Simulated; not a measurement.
Reactions of C2H7AlSe (`[CH3][AlH][Se]C`).

Computed with an electronic-structure code on PBE0-D4/def2-TZVP structures; ΔE is electronic, products minus reactants. CCSD(T)/CBS adds triple-zeta CCSD(T) − MP2 to the extrapolated MP2 energy (def2 sets, frozen cores). This one scheme is used for every species. Functionals use def2-TZVPP. Elements past krypton have def2 core potentials. For Ga, Ge, Sb, Se, Sn outer-core shells are correlated without core-valence functions, which leaves a few kJ/mol of doubt a bond. Scalar relativity is left out up to krypton. Each species was taken in one conformer, which may not be the lowest. Close contacts that the SMILES don't draw, and that count in the energies: H···B 1.34 Å in `BB[SiH2]O`.

```json
{"reaction": "`[CH3][AlH][Se]C` + `[NH2][SnH2][OH]` → `C[O][SnH2][NH2]` + `C[Se][AlH2]`", "CCSD(T)/CBS(def2) (eV)": "1.01"}
{"reaction": "`[CH3][AlH][Se]C` + `CC(C)[O][AlH2]` → `C[Se][AlH2]` + `CC(C)(C)[O][AlH2]`", "CCSD(T)/CBS(def2) (eV)": "0.28"}
{"reaction": "`[CH3][AlH][Se]C` + `[SiH3]CBS` → `C[Se][AlH][BH]S` + `CC[SiH3]`", "CCSD(T)/CBS(def2) (eV)": "0.88"}
{"reaction": "`[CH3][AlH][Se]C` + `[SiH3][SbH2]` → `[CH3][AlH][SiH2][SbH2]` + `C[SeH]`", "CCSD(T)/CBS(def2) (eV)": "0.99"}
{"reaction": "`[CH3][AlH][Se]C` + `C#[C][Ga]([F])[F]` → `C[Se][Ga]([F])[F]` + `C#[C][AlH][CH3]`", "CCSD(T)/CBS(def2) (eV)": "?"}
{"reaction": "`[CH3][AlH][Se]C` + `[AlH2][NH][SiH3]` → `[CH3][AlH][NH][AlH2]` + `C[Se][SiH3]`", "CCSD(T)/CBS(def2) (eV)": "0.17"}
{"reaction": "`[CH3][AlH][Se]C` + `[SH][GeH3]` → `[CH3][AlH][S][GeH3]` + `C[SeH]`", "CCSD(T)/CBS(def2) (eV)": "-0.06"}
{"reaction": "`[CH3][AlH][Se]C` + `BB[SiH2]O` → `C[Se][AlH][OH]` + `BB[SiH2]C`", "CCSD(T)/CBS(def2) (eV)": "?"}
{"reaction": "`[CH3][AlH][Se]C` + `CB(Cl)Cl` → `C[Se]B(Cl)Cl` + `[CH3][AlH][CH3]`", "CCSD(T)/CBS(def2) (eV)": "?"}
{"reaction": "`[CH3][AlH][Se]C` + `[SiH3]CN[SiH2]Cl` → `[CH3][AlH][NH]C[SiH3]` + `C[Se][SiH2]Cl`", "CCSD(T)/CBS(def2) (eV)": "0.26"}
```

(1) Fill in the missing values. (Best estimate.)

Largest T1 diagnostic: 0.015, for `C#[C][Ga]([F])[F]`.

Results:

(1) The calculation gave: `[CH3][AlH][Se]C` + `C#[C][Ga]([F])[F]` → `C[Se][Ga]([F])[F]` + `C#[C][AlH][CH3]`: -0.10 eV; `[CH3][AlH][Se]C` + `BB[SiH2]O` → `C[Se][AlH][OH]` + `BB[SiH2]C`: -0.33 eV; `[CH3][AlH][Se]C` + `CB(Cl)Cl` → `C[Se]B(Cl)Cl` + `[CH3][AlH][CH3]`: +0.68 eV.

Wall times of runs on species here (6 to 17 atoms): PBE0-D4/def2-TZVPP single point (29 runs), 1.5 to 11 s each on 2 to 4 threads, plus one NVIDIA H100 GPU for one of the runs; PBE0-D4/def2-TZVP relaxation (29 runs), 8.5 s to 2.8 min each on 2 to 4 threads, plus one NVIDIA H100 GPU for one of the runs; CCSD(T)/def2-TZVPP single point (29 runs), 2.3 s to 10 min each on 2 to 4 threads, plus one NVIDIA H100 GPU for 3 of the runs; PBE0-D4/def2-TZVP vibrational analysis (25 runs), 33 s to 4.1 min each on 2 to 4 threads. They ran on various AMD EPYC, Arm Neoverse and Intel Xeon processors (where recorded). Some hosts and some GPUs were shared, and the program was a development build.
